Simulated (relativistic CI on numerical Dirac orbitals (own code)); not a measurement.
Energy levels of Bk⁶⁵⁺

Calculated at this level of theory: Dirac-Coulomb-Breit CI, KLI orbitals optimised for each configuration, model QED, unscaled Slater integrals (own radial code, finite nucleus).

Configurations in the expansion (outside the closed core [Ar] 3d10): 4s²4p², 4s²4p4d, 4s4p³, 4s²4d², 4p⁴, 4s²4p4f, 4s4p²4d, 4s²4f², 4s4p²4f, 4p²4d², 4s²4d4f, 4s4p4d², 4p³4d, 4p²4f², 4s4p4d4f, 4p³4f, 4s4p4f², 4s²4d5s, 4p²4d4f, 4s²4p5s, 4s²4f5s, 4s²4p5p, 4s4p4d5s, 4p³5s, 4s²4p5d, 4s4p²5s, 4s4p4f5s, 4s²4p5f, 4p²4d5s, 4s²4p5g, 4s4p²5p, 4s²5s², 4p²4f5s, 4s4p²5d, 4s4p²5f, 4s²4p6s. Levels of other configurations are missing.

```
No.    Configuration  Term  J   E (eV)   %  Landé g
 41  4s4p²(3P)<4P>4d    ⁵D  0  1208.45  79         
 42  4s4p²(3P)<4P>4d    ⁵F  2  1209.45  43    1.073
 43  4s4p²(3P)<4P>4d    ⁵F  3  1213.64  42    1.122
 44  4s4p²(1D)<2D>4d    ³G  4  1226.57  32    1.150
 45  4s4p²(3P)<2P>4d    ³F  2  1237.65  62    0.918
 46  4s4p²(3P)<4P>4d    ³D  3  1242.58  28    1.182
 47  4s4p²(1D)<2D>4d    ³P  1  1243.78  20    1.283
 48  4s4p²(1D)<2D>4d    ³D  2  1245.69  31    1.365
 49  4s4p²(3P)<2P>4d    ³D  1  1247.33  38    1.182
 50  4s4p²(1D)<2D>4d    ³G  3  1247.67  34    1.027
 51  4s4p²(1D)<2D>4d    ³D  1  1267.17  41    0.985
 52  4s4p²(3P)<2P>4d    ³F  2  1270.52  32    0.990
 53  4s4p²(1D)<2D>4d    ³P  0  1271.32  70         
 54  4s4p²(3P)<4P>4d    ⁵D  4  1288.96  47    1.383
 55  4s4p²(1D)<2D>4d    ³G  5  1304.97  62    1.263
 56  4s4p²(3P)<4P>4d    ³P  2  1305.99  35    1.370
 57  4s4p²(3P)<4P>4d    ³F  3  1314.45  42    1.271
 58  4s4p²(1D)<2D>4d    ³D  3  1321.14  62    1.299
 59  4s4p²(3P)<4P>4d    ³P  1  1322.18  36    1.153
 60  4s4p²(1D)<2D>4d    ¹G  4  1324.50  39    1.154
 61  4s4p²(1D)<2D>4d    ¹D  2  1325.33  29    1.089
 62  4s4p²(3P)<2P>4d    ³D  3  1331.72  42    1.235
 63  4s4p²(3P)<2P>4d    ³F  4  1334.32  57    1.172
 64           4s²4d²    ³F  2  1335.45  61    0.807
 65  4s4p²(3P)<4P>4d    ³D  1  1335.72  39    0.924
 66  4s4p²(1D)<2D>4d    ³S  1  1345.02  29    1.337
 67  4s4p²(3P)<4P>4d    ³P  0  1345.49  51         
 68  4s4p²(1D)<2D>4d    ³D  2  1347.03  41    1.160
 69           4s²4d²    ³P  0  1349.06  57         
 70  4s4p²(1D)<2D>4d    ¹F  3  1349.07  44    1.064
```

Energies count from the lowest computed level. Percentages are summed over parent terms; the parents shown are those of the largest component, closed shells are left out there, and <> holds an intermediate term.

The mean weight of the leading LS term, summed over parents, in these 30 levels is 44 %, and that of the leading jj configuration (from the same eigenvectors) 94 %, so jj coupling describes them better and the LS labels are nominal.

At this charge energies of transitions that change n are usually good to better than 1 %, and those within a shell (Δn = 0) to a few per cent.

LS names give the leading component of a level, which can be under half, so a name can repeat, a term be missing and a line seem to break the LS rules.

Cost: the calculation behind this took 2.8 s (wall time) on one thread (processor not recorded).
